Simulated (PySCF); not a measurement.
# [Lu(CN)2]+ at several levels of theory

Computed with PySCF 2.14.0 (density fitting, no spin-orbit coupling) at the geometry relaxed with PBE0:

```xyz
5
[Lu(CN)2]+ (singlet in the valence; each metal's 4f electrons, 14 of them, lie in its core potential, out of spins and levels)
Lu    0.0000    0.0000   -0.5287
C     1.8226    0.0000    0.7004
N     2.8349    0.0000    1.2817
C    -1.8226    0.0000    0.7004
N    -2.8349    0.0000    1.2817
```

| level | basis | state | HOMO (eV) | gap (eV) | charge on Lu1 (e) | population of f-type functions on Lu1 (polarisation alone where 4f lies in the core) | dipole about the centre of mass (D) | largest force component (eV/Å) |
| --- | --- | --- | --- | --- | --- | --- | --- | --- |
| PBE0 | Lu lcecp-1-SVP with ECP60, C def2-SVP, N def2-SVP | singlet | -14.36 | 5.37 | 1.53 | 0.03 | 7.66 | 0.01 |
| revPBE | the same | singlet | -12.62 | 3.00 | 1.40 | 0.02 | 7.04 | 1.75 |
| BP86 | the same | singlet | -12.81 | 3.21 | 1.39 | 0.02 | 7.04 | 1.56 |

In the lcecp rows the 4f levels are missing from HOMO and gap, and the state counts the valence alone.

Charges are Mulliken's, which hang on the basis. The relaxation used the grid (50, 194), these runs (75, 302) or, all-electron (x2c bases, spin-free X2C Hamiltonian), (99, 590).

Question: What does PBE0 with Lu lcecp-1-TZVP with ECP60, C def2-TZVP, N def2-TZVP give here?

Answer: state singlet, HOMO (eV) -14.33, gap (eV) 5.35, charge on Lu1 (e) 1.84, population of f-type functions on Lu1 (polarisation alone where 4f lies in the core) 0.02, dipole about the centre of mass (D) 7.76, largest force component (eV/Å) 0.77. Time: 9.9 s on 2 threads of Arm Neoverse V1, with other jobs on the host, from free ions and atoms.

In the first row's basis the gap widens with exact exchange: 3.0 to 3.2 eV for revPBE, BP86 (none); 5.4 eV for PBE0 (a fixed share).

An lcecp potential fixes the number of 4f electrons, so in runs with it no electron can move into or out of that shell.
